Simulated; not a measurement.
Consider the formal exchange of groups at the Al–Si bond: `[AlH2][SiH]1C[SiH2]1` + `C=CS` → `C=[C]([AlH2])S` + `C1[SiH2][SiH2]1`.

Program: an electronic-structure code. Geometries: PBE0-D4/def2-TZVP. ΔE: electronic, gas phase. CBS: MP2 limit from def2 TZ/QZ plus the TZ coupled-cluster correction, frozen cores. This one scheme is used for every species. DFT in def2-TZVPP. B3LYP here is the variant with VWN-RPA as its local correlation; programs differ in this. HSE06 is defined as in plane-wave codes. Each species was taken in one conformer, which may not be the lowest.

CCSD(T)/CBS gives +0.35 eV.

Another level gave +0.29 eV. Which?
A. HSE06/def2-TZVPP
B. r2SCANh/def2-TZVPP
C. B3LYP/def2-TZVPP
D. RPA@PBE/def2-TZVPP

C. B3LYP 0.29, r2SCANh 0.43, HSE06 0.48, RPA@PBE/def2-TZVPP 0.34 eV.

Largest T1 diagnostic among the species: 0.015.

Leaving LDA and LC-ωPBE aside and taking each functional with its dispersion term where it has one, the values, not all of them listed here, spread over 0.35 eV, from BHLYP-D4 to PBE-D4. LDA lies +0.05 eV from PBE without D4. From BLYP to BHLYP (50 % exact exchange), in def2-TZVPP and without D4, ΔE moves by −0.14 eV.

CCSD(T)/CBS has its own doubt, a few kJ/mol and more with outer-core shells, so smaller differences from it don't rank the levels.

Wall-clock times of runs on species here (7 to 11 atoms): PBE-D4/def2-TZVPP single point (4 runs), 0.7 to 7 s each; PBE0-D4/def2-TZVP vibrational analysis (4 runs), 20 s to 6.6 min each. They ran on 2 to 4 threads of various AMD EPYC, Arm Neoverse and Intel Xeon processors. The hosts were shared, so the times are rough. The program was a development build.
